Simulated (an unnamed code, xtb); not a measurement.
## A geometry optimisation of CHBCl2F2 with r2SCAN-D4/def2-SVP

The starting geometry of this gas-phase singlet was built from a drawn formula by distance geometry and a force field; its bonds are those of `F[B-](F)(Cl)[CH+]Cl`.

```xyz
7

C     2.4118   -0.2004    0.5765
B     2.2890    0.7237   -0.7219
Cl    0.7344    1.7719   -0.5113
Cl    1.2338   -1.4355    0.9667
F     3.4260    1.5854   -0.8435
F     2.2258   -0.1268   -1.8881
H     3.3305   -0.0929    1.1886
```

Task: Where would you expect an optimisation with r2SCAN-D4/def2-SVP to take it?

Result: It rearranges to `FB(F)C(Cl)Cl`. Contacts that open: B2–Cl3 (1.89 → 2.64 Å). Contacts that close: C1–Cl3 (2.81 → 1.81 Å).

The energy falls by 1.82 eV over 17 steps:

```json
{"step": "1", "E − E(last) (eV)": "1.822"}
{"step": "3", "E − E(last) (eV)": "1.131"}
{"step": "5", "E − E(last) (eV)": "0.648"}
{"step": "6", "E − E(last) (eV)": "0.464"}
{"step": "8", "E − E(last) (eV)": "0.229"}
{"step": "10", "E − E(last) (eV)": "0.025"}
{"step": "12", "E − E(last) (eV)": "0.004"}
{"step": "13", "E − E(last) (eV)": "0.001"}
{"step": "15", "E − E(last) (eV)": "0.000"}
{"step": "17", "E − E(last) (eV)": "0.000"}
```

Final geometry (Å):

```xyz
7

C     2.0873    0.2019    0.4548
B     2.6773    0.4522   -0.9886
Cl    0.7719    1.4465    0.5412
Cl    1.4858   -1.4565    0.6701
F     3.6987    1.2724   -1.1399
F     2.1548   -0.1152   -2.0506
H     2.7755    0.4241    1.2801
```

From the same start GFN2-xTB reaches the same bonding as this run.

The end wasn't checked by frequencies. Run with the unnamed code, 37 s on 1 thread of Intel(R) Xeon(R) 6975P-C (Granite Rapids) (shared host).
